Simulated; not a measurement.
Results of a calculation; reference values are marked as such.
The nuclear charge of neutral nobelium is varied continuously with 102 electrons held in [Rn] 5f14 7s2. Code: a radial shooting solver on a logarithmic mesh with Libxc functionals. Model: scalar-relativistic Kohn-Sham, PBE, spin-unpolarised, spherical densities, finite nucleus; Fermi nuclear charge, rms radius 5.9 fm (estimated from 0.836 A^(1/3) + 0.57 fm). By the Hellmann-Feynman theorem dE/dZ = E(electron-nucleus)/Z, the electronic potential at the nucleus (averaged over a nucleus of fixed radius). The scalar-relativistic energy here is not variational (the density holds large components alone), so the two differ by a part that grows with Z.

Z,E (hartree),E(electron-nucleus)/Z (hartree),HOMO,e(HOMO) (eV),<r> HOMO (bohr)
101.8,-36353.6023,-923.469,7s,-2.886,3.952
102,-36541.6537,-926.830,7s,-4.115,3.772
102.2,-36730.4038,-930.199,7s,-5.433,3.620
102.4,-36919.8543,-933.575,7s,-6.830,3.489
102.6,-37110.0071,-936.961,7s,-8.301,3.375
102.8,-37300.8642,-940.356,7s,-9.840,3.273
103,-37492.4278,-943.760,7s,-11.442,3.182

The central difference of E at Z = 102 is -942.004 hartree, to compare with the third column; the second derivative is -17.5 hartree.

Cost: 7 timed runs behind this took 0.2 to 0.22 s of wall time each (median 0.2 s), on one thread (processor not recorded).
